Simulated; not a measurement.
Values are calculated unless marked as measured or tabulated.
Problem. Coulomb parameter of the 3d shell of the manganese ion Mn3+ in the model configuration [Ar] 3d3 4s1, as a second difference U = [E(n + 0.5) + E(n - 0.5) - 2 E(n)] / (0.5)^2 with all orbitals relaxed. "Bare": the charge of the atom changes with n. "Screened": the 4s shell takes up the change at fixed total charge, which measures U(3d,3d) + U(4s,4s) - 2 U(3d,4s). Code: a radial shooting solver on a logarithmic mesh with Libxc functionals. Model: Dirac Kohn-Sham, PBE, spin-unpolarised, spherical densities, finite nucleus; open shells are shared between the two j in proportion to 2j + 1; Fermi nuclear charge, rms radius 3.7057 fm. Estimate both.

Solution. U(bare) = 19.438 eV, U(screened by 4s) = 4.886 eV.

Run times: 5 timed runs behind this took 0.06 to 0.07 s of wall time each (median 0.06 s), on one thread (processor not recorded).
